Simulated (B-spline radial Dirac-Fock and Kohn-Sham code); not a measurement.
Scattering functions of No²⁺

System: No²⁺ in the configuration [Rn] 5f14.

Method: Dirac-Fock orbitals of the configuration average with a finite nucleus. Computed with a B-spline atomic structure program. f₀ is the Fourier transform of the spherical electron density, S the Waller-Hartree incoherent function, and s = sin θ/λ. The electron scattering factor follows from the Mott-Bethe formula f_e = 0.023934 Å⁻¹·(Z − f₀)/s².

```
s (Å⁻¹)       f₀       S  f_e (Å)
      0  100.000   0.000        –
   0.05   99.080   1.037   27.954
    0.1   96.475   3.700   13.222
   0.15   92.590   7.040   10.009
    0.2   87.934  10.320    8.416
   0.25   82.980  13.297    7.284
    0.3   78.078  16.034    6.362
   0.35   73.444  18.634    5.579
    0.4   69.180  21.135    4.909
   0.45   65.310  23.533    4.336
    0.5   61.818  25.826    3.847
    0.6   55.817  30.123    3.070
    0.7   50.867  34.090    2.498
    0.8   46.716  37.746    2.067
    0.9   43.181  41.108    1.738
      1   40.123  44.228    1.481
    1.1   37.433  47.144    1.277
    1.2   35.023  49.861    1.113
    1.4   30.790  54.621    0.870
    1.6   27.106  58.469    0.700
    1.8   23.883  61.613    0.577
      2   21.135  64.319    0.484
    2.5   16.344  70.124    0.328
      3   13.742  75.050    0.235
    3.5   12.050  79.067    0.176
      4   10.561  82.182    0.137
      5    7.891  86.509    0.090
      6    6.107  89.452    0.064
```

f₀ starts at the number of electrons, 100, and has fallen to half at s ≈ 0.72 Å⁻¹. The sum of ⟨r²⟩ over the electrons is 50.67 bohr². For an ion f_e diverges as s goes to zero, because of the net charge.
